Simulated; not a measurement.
Species: Pu IV. Configuration: [Rn] 5f5 (the NIST ground configuration). All-electron calculation, Dirac Kohn-Sham, PBE, spin-unpolarised, spherical densities, finite nucleus; open shells are shared between the two j in proportion to 2j + 1; Fermi nuclear charge, rms radius 5.8948 fm. Program: a radial shooting solver on a logarithmic mesh with Libxc functionals.

Normalised radial functions P(r) = r R(r) (large component), r in bohr:

| r | 6p1/2 | 6p3/2 |
|---|---|---|
| 0.0009649 | 0.0119 | 0.0012 |
| 0.001114 | 0.0135 | 0.0016 |
| 0.001287 | 0.0155 | 0.0021 |
| 0.001498 | 0.0178 | 0.0028 |
| 0.00173 | 0.0204 | 0.0036 |
| 0.001998 | 0.0234 | 0.0046 |
| 0.002326 | 0.0272 | 0.0061 |
| 0.002687 | 0.0313 | 0.0078 |
| 0.003128 | 0.0365 | 0.0102 |
| 0.003612 | 0.0422 | 0.0130 |
| 0.004171 | 0.0488 | 0.0166 |
| 0.004856 | 0.0570 | 0.0214 |
| 0.005608 | 0.0660 | 0.0270 |
| 0.006477 | 0.0762 | 0.0339 |
| 0.00754 | 0.0885 | 0.0428 |
| 0.008708 | 0.1014 | 0.0529 |
| 0.01014 | 0.1163 | 0.0655 |
| 0.01171 | 0.1311 | 0.0792 |
| 0.01352 | 0.1461 | 0.0946 |
| 0.01574 | 0.1609 | 0.1120 |
| 0.01818 | 0.1726 | 0.1287 |
| 0.02116 | 0.1804 | 0.1453 |
| 0.02444 | 0.1809 | 0.1580 |
| 0.02823 | 0.1722 | 0.1651 |
| 0.03286 | 0.1499 | 0.1634 |
| 0.03795 | 0.1141 | 0.1497 |
| 0.04383 | 0.0631 | 0.1214 |
| 0.05102 | -0.0056 | 0.0740 |
| 0.05892 | -0.0798 | 0.0135 |
| 0.0686 | -0.1579 | -0.0617 |
| 0.07922 | -0.2181 | -0.1342 |
| 0.09149 | -0.2492 | -0.1943 |
| 0.1065 | -0.2346 | -0.2264 |
| 0.123 | -0.1668 | -0.2120 |
| 0.1421 | -0.0498 | -0.1459 |
| 0.1654 | 0.1057 | -0.0256 |
| 0.191 | 0.2467 | 0.1137 |
| 0.2223 | 0.3400 | 0.2468 |
| 0.2568 | 0.3355 | 0.3154 |
| 0.2966 | 0.2234 | 0.2936 |
| 0.3452 | 0.0079 | 0.1625 |
| 0.3987 | -0.2327 | -0.0384 |
| 0.4642 | -0.4404 | -0.2685 |
| 0.5361 | -0.5176 | -0.4290 |
| 0.6191 | -0.4357 | -0.4707 |
| 0.7207 | -0.1841 | -0.3543 |
| 0.8323 | 0.1529 | -0.1105 |
| 0.9613 | 0.5006 | 0.2047 |
| 1.119 | 0.7903 | 0.5312 |
| 1.292 | 0.9371 | 0.7647 |
| 1.505 | 0.9438 | 0.8858 |
| 1.738 | 0.8339 | 0.8749 |
| 2.007 | 0.6566 | 0.7653 |
| 2.336 | 0.4512 | 0.5879 |
| 2.698 | 0.2805 | 0.4083 |
| 3.116 | 0.1541 | 0.2528 |
| 3.627 | 0.0705 | 0.1327 |
| 4.189 | 0.0285 | 0.0619 |
| 4.877 | 0.0090 | 0.0231 |
| 5.632 | 0.0024 | 0.0074 |

6p1/2: eigenvalue -55.659 eV, 4 radial nodes at r = 0.0504, 0.149, 0.347, 0.782 bohr, <r> = 1.56 bohr, 90 % of the charge inside 2.23 bohr. 6p3/2: eigenvalue -45.043 eV, 4 radial nodes at r = 0.0606, 0.170, 0.389, 0.877 bohr, <r> = 1.78 bohr, 90 % of the charge inside 2.55 bohr.

Cost: the run behind this took 0.18 s on one thread (processor not recorded).
